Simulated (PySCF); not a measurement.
Positional isomers: thiophene fluoro+boryl. All species are isolated molecules in the gas phase. One relaxed conformer stands for each flexible species; it need not be the lowest. Strings in code marks are SMILES.

Method: B3LYP-D3(BJ)/def2-TZVP // B3LYP-D3(BJ)/def2-SVP (PySCF). B3LYP has the VWN-RPA correlation part, as in Gaussian. Delta-SCF ions had no search for a lower state. Excitations are Tamm–Dancoff values on a coarser integration grid. The basis has no diffuse functions, so Rydberg states are missing or too high.

| species | T1 excitation (TDA) (eV) | S1 oscillator strength | vertical ionisation energy (Delta-SCF) (eV) | LUMO (eV) |
|---|---|---|---|---|
| `Bc1ccc(F)s1` | 3.00 | 0.259 | 9.18 | [?] |
| `c1(ccsc1F)B` | [?] | [?] | 9.03 | -2.17 |
| `Bc1csc(F)c1` | 3.01 | [?] | 9.04 | -2.26 |
| `c1scc(F)c1B` | 3.21 | [?] | 9.16 | -2.28 |
| `Bc1sccc1F` | 3.06 | 0.060 | 9.32 | -2.35 |

**Question.** Complete the blanks.

**Answer.** 
- `Bc1ccc(F)s1`, LUMO (eV): -2.31
- `c1(ccsc1F)B`, T1 excitation (TDA) (eV): 3.12
- `c1(ccsc1F)B`, S1 oscillator strength: 0.017
- `Bc1csc(F)c1`, S1 oscillator strength: 0.026
- `c1scc(F)c1B`, S1 oscillator strength: 0.019
